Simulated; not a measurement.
Two members of one family (Oligo(3-methylthiophene)), computed with an electronic-structure code in the gas phase. Binding counts from free atoms in the multiplicity of their measured ground term, without zero-point energy. Sets without diffuse functions give affinities that are too small. A dash marks a value that wasn't run or was left out as unsound. The structures are stationary points that may keep the symmetry of their start. Remarks come from the PBE and PBE0 runs and from stability tests at other levels; not every state was tested. A HOMO above zero means that the electron is unbound at that level and held by the basis, or that self-interaction error raises the level; the energy of removing that electron tells which.

First: Cc1csc(-c2sc(-c3sc(-c4sccc4C)cc3C)cc2C)c1 (singlet, charge 0, r2SCAN-D4/def2-SVP geometry).

```xyz
42

C    -6.0551   -3.0384    2.9780
C    -4.6150   -3.2953    2.6513
C    -3.9547   -4.4814    2.9047
S    -2.3077   -4.4391    2.3989
C    -2.4595   -2.7931    1.8189
C    -1.3621   -2.0713    1.2253
S    -1.6108   -0.3956    0.7942
C     0.0168   -0.2237    0.1818
C     0.5103    1.0005   -0.3883
S     2.0881    0.9884   -1.1408
C     1.9982    2.6833   -1.5496
C     3.0562    3.3773   -2.2399
S     2.8579    5.0825   -2.5810
C     4.3920    5.1760   -3.3528
C     5.0305    3.9591   -3.3518
C     4.2864    2.9192   -2.7233
C     4.7894    1.5112   -2.6095
C     0.7844    3.2021   -1.1140
C    -0.0628    2.2761   -0.4620
C    -1.4109    2.6456    0.0800
C     0.6943   -1.4303    0.3254
C    -0.0611   -2.4746    0.9080
C     0.4987   -3.8448    1.1489
C    -3.7564   -2.3419    2.0348
H    -6.1599   -2.1884    3.6733
H    -6.5248   -3.9159    3.4426
H    -6.6300   -2.7866    2.0710
H    -4.3568   -5.3862    3.3611
H     4.7380    6.1239   -3.7652
H     6.0166    3.8004   -3.7937
H     4.8846    1.1921   -1.5578
H     5.7787    1.4198   -3.0791
H     4.1138    0.7923   -3.1020
H     0.5085    4.2494   -1.2625
H    -2.2219    2.1153   -0.4452
H    -1.5040    2.3954    1.1500
H    -1.5864    3.7250   -0.0332
H     1.7347   -1.5574    0.0148
H    -0.0991   -4.6244    0.6488
H     1.5282   -3.9110    0.7706
H     0.5162   -4.0964    2.2229
H    -4.0831   -1.3393    1.7465
```

| level | HOMO (eV) | LUMO (eV) | gap (eV) | vertical IE (eV) | vertical EA (eV) | vertical triplet (eV) | binding per atom (eV) |
| --- | --- | --- | --- | --- | --- | --- | --- |
| PBE-D4/def2-SVP | -4.32 | -2.39 | 1.93 | – | – | – | 5.11 |
| PBE-D4/def2-TZVP | -4.36 | -2.48 | 1.88 | 6.04 | 0.93 | 1.71 | 5.05 |
| r2SCAN-D4/def2-TZVP | -4.46 | -2.45 | 2.01 | – | – | – | 4.89 |
| PBE0-D4/def2-SVP | -5.12 | -1.86 | 3.26 | – | – | – | 5.00 |
| PBE0-D4/def2-TZVP | -5.10 | -1.90 | 3.19 | 6.21 | 0.87 | 1.85 | 4.94 |

Remarks: HOMO above zero (-1 doublet).

Second: Cc1csc(-c2sc(-c3sc(-c4sc(-c5sccc5C)cc4C)cc3C)cc2C)c1 (singlet, charge 0, r2SCAN-D4/def2-SVP geometry).

Cartesian coordinates in Å:
```
C -2.913 0.879 -8.658
C -2.139 1.688 -7.661
C -1.591 2.929 -7.917
S -0.791 3.592 -6.543
C -1.177 2.192 -5.562
C -0.755 2.064 -4.188
S -0.867 0.495 -3.429
C -0.257 1.097 -1.905
C -0.110 0.268 -0.738
S 0.144 1.049 0.806
C 0.245 -0.475 1.652
C 0.494 -0.564 3.066
S 0.953 -2.113 3.735
C 1.054 -1.475 5.357
C 1.383 -2.296 6.496
S 1.098 -1.654 8.100
C 1.709 -3.074 8.850
C 2.104 -4.005 7.919
C 1.925 -3.582 6.569
C 2.298 -4.429 5.391
C 0.751 -0.118 5.343
C 0.436 0.410 4.069
C 0.085 1.851 3.850
C 0.073 -1.521 0.750
C -0.131 -1.124 -0.592
C -0.347 -2.100 -1.708
C 0.021 2.455 -2.022
C -0.249 3.013 -3.294
C 0.000 4.455 -3.619
C -1.897 1.277 -6.320
H -3.953 0.730 -8.326
H -2.939 1.370 -9.641
H -2.468 -0.122 -8.790
H -1.630 3.497 -8.848
H 1.740 -3.147 9.936
H 2.523 -4.979 8.186
H 1.411 -4.768 4.830
H 2.846 -5.324 5.719
H 2.937 -3.881 4.678
H 0.762 0.491 6.250
H -0.035 2.368 4.812
H -0.853 1.962 3.282
H 0.870 2.381 3.281
H 0.084 -2.568 1.062
H -0.189 -3.129 -1.356
H 0.340 -1.918 -2.551
H -1.373 -2.038 -2.109
H 0.428 3.041 -1.194
H 0.827 4.573 -4.338
H -0.886 4.932 -4.067
H 0.266 5.013 -2.709
H -2.258 0.331 -5.908
```

Task: What does the change do? Estimate second minus first.

Result: 
```csv
level,Δ HOMO (eV),Δ LUMO (eV),Δ gap (eV),Δ vertical IE (eV),Δ vertical EA (eV),Δ vertical triplet (eV),Δ binding per atom (eV)
PBE-D4/def2-SVP,0.05,-0.09,-0.14,–,–,–,0.03
PBE-D4/def2-TZVP,0.06,-0.08,-0.14,-0.23,0.25,-0.11,0.03
r2SCAN-D4/def2-TZVP,0.06,-0.09,-0.15,–,–,–,0.02
PBE0-D4/def2-SVP,0.07,-0.11,-0.19,–,–,–,0.03
PBE0-D4/def2-TZVP,0.08,-0.10,-0.18,-0.19,0.21,-0.05,0.02
```

Remarks: HOMO above zero (-1 doublet).

Wall time of the runs with 42 to 52 atoms in the input: PBE0-D4/def2-SVP single point (2 runs), 3 to 7 s each; PBE-D4/def2-SVP single point (2 runs), 3.2 to 7 s each; PBE-D4/def2-TZVP single point (8 runs), 5.5 to 24 s each; r2SCAN-D4/def2-TZVP single point (2 runs), 5.5 to 17 s each; PBE0-D4/def2-TZVP single point (8 runs), 6.5 to 48 s each; r2SCAN-D4/def2-SVP relaxation (2 runs), 30 to 44 s each. They ran on one NVIDIA H100 GPU, with 2 threads of AMD EPYC 7R13. Launch command of the longest: `dft run in.yaml --threads 2 --pin off --events-out ev --progress --plain --max-ram 32768MiB --backend cuda --devices 0, --max-vram 18GiB`. The times give a sense of scale, and aren't a controlled comparison. The hosts and some GPUs were shared with other jobs. The program was a development build.
